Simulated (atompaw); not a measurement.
**How hard is this potassium PAW (atompaw) potential?**

potassium (K), PAW, made with atompaw 4.2.0.5 (PBE, scalar-relativistic). Core [Ne], reference 3s2 3p6 4s1 4p0. Waves: 3s (bound): rc 1.75 bohr; 4s (bound): rc 1.75 bohr; 3p (bound): rc 1.75 bohr; 4p (bound, empty): rc 1.75 bohr; 3d channel at 0.2 Ry: rc 1.70 bohr. Local part: vpsmatchnc scheme with l = 3 at 0 Ry, radius 1.40 bohr. Core correction: smooth core density matched at 1.70 bohr. Augmentation charge: besselshape compensation charge, radius 1.40 bohr; PAW radius 1.75 bohr; waves and projectors: custom polynom vanderbiltortho.

The pseudo-atom Hamiltonian at the reference potential is diagonalised in spherical Bessel functions j_l(qr) that vanish at 20 bohr, with q² up to the cutoff. All-electron valence levels (Ry): 3s -2.5977, 4s -0.1704, 3p -1.3828, 4p -0.0591.

Question: How do the lowest levels (Ry) of each channel move with the cutoff, and are there ghosts?

Answer:

```json
{"cutoff (Ry)": "8", "s #1": "-2.5731", "s #2": "-0.1683", "p #1": "-1.1030", "p #2": "-0.0493", "p #3": "0.0569", "d #1": "0.0184", "f #1": "0.0843", "Σ f·Δε (mRy)": "1730.1"}
{"cutoff (Ry)": "12", "s #1": "-2.5961", "s #2": "-0.1703", "p #1": "-1.3078", "p #2": "-0.0562", "p #3": "0.0520", "d #1": "0.0165", "f #1": "0.0843", "Σ f·Δε (mRy)": "453.0"}
{"cutoff (Ry)": "15", "s #1": "-2.5974", "s #2": "-0.1704", "p #1": "-1.3648", "p #2": "-0.0582", "p #3": "0.0507", "d #1": "0.0154", "f #1": "0.0843", "Σ f·Δε (mRy)": "108.3"}
{"cutoff (Ry)": "21", "s #1": "-2.5976", "s #2": "-0.1704", "p #1": "-1.3815", "p #2": "-0.0588", "p #3": "0.0503", "d #1": "0.0134", "f #1": "0.0843", "Σ f·Δε (mRy)": "8.1"}
{"cutoff (Ry)": "25", "s #1": "-2.5976", "s #2": "-0.1704", "p #1": "-1.3823", "p #2": "-0.0588", "p #3": "0.0503", "d #1": "0.0130", "f #1": "0.0843", "Σ f·Δε (mRy)": "2.9"}
{"cutoff (Ry)": "35", "s #1": "-2.5977", "s #2": "-0.1704", "p #1": "-1.3826", "p #2": "-0.0588", "p #3": "0.0503", "d #1": "0.0127", "f #1": "0.0843", "Σ f·Δε (mRy)": "1.3"}
{"cutoff (Ry)": "40", "s #1": "-2.5977", "s #2": "-0.1704", "p #1": "-1.3827", "p #2": "-0.0588", "p #3": "0.0503", "d #1": "0.0127", "f #1": "0.0843", "Σ f·Δε (mRy)": "0.6"}
{"cutoff (Ry)": "50", "s #1": "-2.5977", "s #2": "-0.1704", "p #1": "-1.3828", "p #2": "-0.0588", "p #3": "0.0503", "d #1": "0.0127", "f #1": "0.0843", "Σ f·Δε (mRy)": "0.1"}
{"cutoff (Ry)": "400", "s #1": "-2.5977", "s #2": "-0.1704", "p #1": "-1.3828", "p #2": "-0.0588", "p #3": "0.0503", "d #1": "0.0127", "f #1": "0.0843", "Σ f·Δε (mRy)": "0.0"}
```

Result: no extra level below or beside the all-electron valence levels (s, p, d, f tested); 10 mRy is reached at 21 Ry and 1 mRy at 40 Ry.

Run time: the atompaw run behind this took 4.8 s on one thread (processor not recorded).
